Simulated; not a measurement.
## Energy profile

The step: CH₇NOSi ([CH3][O][SiH2][NH2]) + H₂ → SiNH₅ ([NH2][SiH3]) + CH₄O ([CH3][OH]); bonds formed: Si1–H8, O2–H7; bonds broken: Si1–O2, H7–H8 (atoms numbered as in the saddle structure below).

```
atom    x (Å)    y (Å)    z (Å)
 Si1  -1.0733   0.5135   0.1735
  O2   0.5296  -0.1583   0.9222
  C3   1.6633  -0.4590   0.1248
  H4  -1.9055   0.2881   1.3770
  H5  -1.6614   1.5971  -0.6701
  N6  -1.1074  -0.7169  -1.0323
  H7   0.4407   0.9837   1.1394
  H8  -0.1551   1.8452   0.9050
  H9   2.0005   0.4246  -0.4300
 H10   1.4115  -1.2371  -0.5958
 H11   2.4667  -0.8027   0.7778
 H12  -1.6966  -0.5898  -1.8372
 H13  -0.9130  -1.6884  -0.8540
```

Electronic energies by CCSD(T) at an estimated basis limit (MP2 extrapolated from triple and quadruple zeta, plus CCSD(T) − MP2 in triple zeta), on PBE0-D4/def2-TZVP structures; CH$_{9}$NOSi, closed shell; no counterpoise correction. Program: an electronic-structure code. Basis: def2-TZVPP and def2-QZVPP. Cores are frozen in the correlated methods. Extrapolation: Hartree–Fock as exp(−7.88 √X), correlation as X^−2.97.

(1) Give the profile in kcal/mol, counted from the separated reactants. (An estimate is asked for; the value comes from the calculation.)

No T1 diagnostic of these runs exceeds 0.012.

## Answers

(1) The calculation gives:
```tsv
point	kcal/mol
separated: CH$_{7}$NOSi (linked as [CH3][O][SiH2][NH2]; Si1, O2, C3, H4, H5, N6, H9, H10, H11, H12, H13; singlet) + H$_{2}$ (H7, H8; singlet)	0.00
start structure	-0.88
saddle	54.02
end structure	17.90
separated: SiNH$_{5}$ (linked as [NH2][SiH3]; Si1, H4, H5, N6, H8, H12, H13; singlet) + CH$_{4}$O (linked as [CH3][OH]; O2, C3, H7, H9, H10, H11; singlet)	22.45
```

For scale, one of the runs: CCSD(T)/def2-TZVPP, 261 basis functions, launched by `dft run in.yaml --threads 4 --pin off --events-out ev --progress --plain --max-ram 9574MiB`. Hardware: 4 CPU threads of an Intel Xeon, shared host. Wall time 3.4 min; peak host memory 6.3 GiB.
